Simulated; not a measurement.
**Redistribution: C3H9Ga + GaH(NH2)2 → C2H8GaN + GaH(CH3)(NH2)**

Gas-phase species: C3H9Ga `C[CH2][GaH][CH3]`, singlet; GaH(NH2)2, singlet; C2H8GaN `C[CH2][GaH][NH2]`, singlet; GaH(CH3)(NH2), singlet. The partners trade CH3 for NH2; both sit on Ga, so the bond types are kept.

Shapes, held fixed at every level: PBE0-D4/def2-TZVP. Flexible molecules stand in one conformer, not always the lowest. Programs: an electronic-structure code. The zero-point and thermal change to 298 K, harmonic and unscaled (PBE0-D4/def2-TZVP), is +2.0 kJ/mol.

```tsv
level	kind	ΔH(298 K) (kJ/mol)	less CCSD(T)/def2-TZVPP
HF/def2-TZVPP	Hartree–Fock	-11.4	+7.1
r2SCAN0-D4/def2-TZVPP	global hybrid	-17.3	+1.2
wB97M-V/def2-TZVPP	range-separated hybrid	-17.6	+0.9
wB97X-V/def2-TZVPP	range-separated hybrid	-16.8	+1.7
B2PLYP/def2-TZVPP	double hybrid	-18.7	-0.2
MP2/def2-TZVPP	perturbation theory	-17.8	+0.7
CCSD(T)/def2-TZVPP	coupled cluster or CI	-18.5	0.0
```

The highest level, CCSD(T)/def2-TZVPP, gives ΔH(298 K) = -18.5 kJ/mol; the levels span -18.7 to -11.4. The column of differences is taken from that level and isn't an error. No measured value is set beside it here. Relativity is left out for Ga. Outer-core shells of Ga are correlated, in sets that cover them unevenly.

Timing: 24 timed runs behind this (inputs of 8 to 13 atoms) needed 2.4 s to 3.2 min of wall time each (median 8 s), on 2 to 4 threads of AMD EPYC 7R13 or Arm Neoverse V1 (where recorded), plus one NVIDIA H100 GPU for one of the runs. Some hosts and some GPUs were shared, and the program was a development build.
